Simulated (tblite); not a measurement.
Parent: `[O:1]=[C:2]([Cl:3])/[CH:4]=[CH:5]/[Cl:6]` with O1–C2–C4–C5 0°, C3H2Cl2O.

The geometries are computed with GFN2-xTB (gas phase). One conformer each, not checked by frequencies here.

| coordinate of the parent | value |
| --- | --- |
| O1=C2 | 1.190 Å |
| C2–Cl3 | 1.767 Å |
| C2–C4 | 1.456 Å |
| C4=C5 | 1.337 Å |
| C5–Cl6 | 1.691 Å |
| O1–C2–Cl3 | 120.1° |
| O1–C2–C4 | 128.3° |
| Cl3–C2–C4 | 111.5° |
| C2–C4–C5 | 119.5° |
| C4–C5–Cl6 | 123.5° |

Question: In one relative the bonds that all share with the parent change as follows (parent's numbers): O1–C2 +0.002, C2–Cl3 +0.011, C2–C4 -0.010, C4–C5 +0.009, C5–Cl6 +0.025 Å. Which is it?
A. `[CH3:1][CH:2]([CH3:3])/[C:4](=[CH:5]/[Cl:6])[C:7](=[O:8])[Cl:9]` with C1–C2–C4–C5 -19°, C2–C4–C7–O8 -43°
B. `[CH3:1][CH2:2]/[C:3]([Cl:4])=[CH:5]\[C:6](=[O:7])[Cl:8]` with C1–C2–C3–Cl4 -86°, C3–C5–C6–O7 -4°
C. `[CH3:1][O:2]/[C:3](=[CH:4]\[Cl:5])[C:6](=[O:7])[Cl:8]` with C1–O2–C3–C4 -1°, O2–C3–C6–O7 -1°

Answer: B. The changes in all of them (Å):

```csv
SMILES,O1–C2,C2–Cl3,C2–C4,C4–C5,C5–Cl6
CO/C(=C\Cl)C(=O)Cl,-0.005,-0.003,+0.030,+0.007,+0.023
CC(C)/C(=C/Cl)C(=O)Cl,-0.002,+0.003,+0.016,-0.004,+0.018
CC/C(Cl)=C\C(=O)Cl,+0.002,+0.011,-0.010,+0.009,+0.025
```

Atoms are paired thus: CO/C(=C\Cl)C(=O)Cl: O1 = O7, C2 = C6, Cl3 = Cl8, C4 = C3, C5 = C4, Cl6 = Cl5; CC(C)/C(=C/Cl)C(=O)Cl: O1 = O8, C2 = C7, Cl3 = Cl9, C4 = C4, C5 = C5, Cl6 = Cl6; CC/C(Cl)=C\C(=O)Cl: O1 = O7, C2 = C6, Cl3 = Cl8, C4 = C5, C5 = C3, Cl6 = Cl4.

Cost: of two of the runs behind this (GFN2-xTB geometry optimisation; inputs of 12 to 17 atoms), the shorter took 0.5 s of wall time and the longer 0.51 s, on one thread of Arm Neoverse V1 or Arm Neoverse V2. The hosts were shared, so the times are rough.
